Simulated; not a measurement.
Task: The mean radii <r> (bohr) of the occupied orbitals of an atom or ion are listed with their occupations. All-electron calculation, non-relativistic Kohn-Sham, exchange-only B88, spin-polarised, spherical densities, point nucleus. Program: a radial shooting solver on a logarithmic mesh with Libxc functionals.

orbital  occ.      <r>
1s up       1  0.01739
1s down     1  0.01739
2s up       1  0.07294
2s down     1  0.07294
2p up       3  0.06155
2p down     3  0.06155
3s up       1   0.1825
3s down     1   0.1825
3p up       3   0.1733
3p down     3   0.1733
3d up       5   0.1506
3d down     5   0.1506
4s up       1   0.3941
4s down     1   0.3941
4p up       3   0.3949
4p down     3   0.3949
4d up       5   0.3945
4d down     5   0.3945
4f up       7   0.3897
4f down     7   0.3897
5s up       1   0.8397
5s down     1   0.8397
5p up       3   0.8853
5p down     3   0.8853
5d up       5    1.022
5d down     5    1.022
6s up       1    1.989
6s down     1    1.985
6p up       3    2.333
6p down     3    2.313
7s up       1    6.284

Name the element and its charge. Open shells, if any, are filled with parallel spins first.

Result: Z = 87, francium, charge 0: Fr in [Rn] 7s1. The 1s radius gives Z: for a bare nucleus <r> = 1.5/Z, 0.01724 bohr for Z = 87, and screening makes it slightly larger (0.01739 here). The occupations add up to 87, and the charge is Z minus that.

Cost: the run behind this took 0.28 s (wall time) on one thread (processor not recorded).
